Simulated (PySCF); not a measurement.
Q: Give a GFN2-xTB geometry of `C(C=C)C1CSC1`.

A: 
Z-matrix in Å and degrees, rows numbered from 1:
```
C 
C   1  1.3192
C   2  1.4961  1  124.52
C   3  1.5278  2  111.00  1  -118.11
C   4  1.5329  3  115.05  2   178.46
S   5  1.8314  4   92.44  3  -133.38
C   4  1.5327  3  115.00  2    68.29
H   1  1.0764  2  122.09  3   179.43
H   1  1.0778  2  121.78  3    -0.96
H   2  1.0826  1  120.29  3  -179.07
H   3  1.0944  2  109.47  1   122.32
H   3  1.0922  2  110.08  1     3.42
H   4  1.0933  3  109.42  2   -56.56
H   5  1.0889  4  113.83  3   -19.82
H   5  1.0872  4  116.21  3   109.54
H   7  1.0869  4  116.21  3  -109.49
H   7  1.0886  4  113.72  3    19.63
```

The 4-membered ring C4–C5–S6–C7 has internal angles of 76.9° to 96.0° (sum 358°, against 360° for a flat polygon); it is puckered, 0.08 Å rms from its mean plane, widest ring torsion 12°. The 5 C–C bonds span 1.319 Å (C1=C2, drawn double) to 1.533 Å (C4–C5, drawn single), a spread of 0.214 Å. Of the pairs four or more bonds apart, H9···H12 is among the closest relative to their van der Waals radii: 2.43 Å, 101 % of the sum of Bondi's values.

The geometry is computed with GFN2-xTB (gas phase).

Point group: C1 (no symmetry element, even within 0.4 Å). Not checked by GFN2-xTB frequencies. The numbers are those of one conformer (C1–C2–C3–C4 -118°, C2–C3–C4–C5 178°, C3–C4–C5–S6 -133°, C4–C5–S6–C7 10°, C5–S6–C7–C4 -10°, C3–C4–C7–S6 133°).

Run time: a run of the PBE0/pcSseg-1 NMR shielding calculation behind this (17 atoms in its input) took 18 s of wall time on one thread of Intel Xeon 6975P-C, with a peak memory of 0.74 GiB. The host was shared with other jobs, which can slow a run.
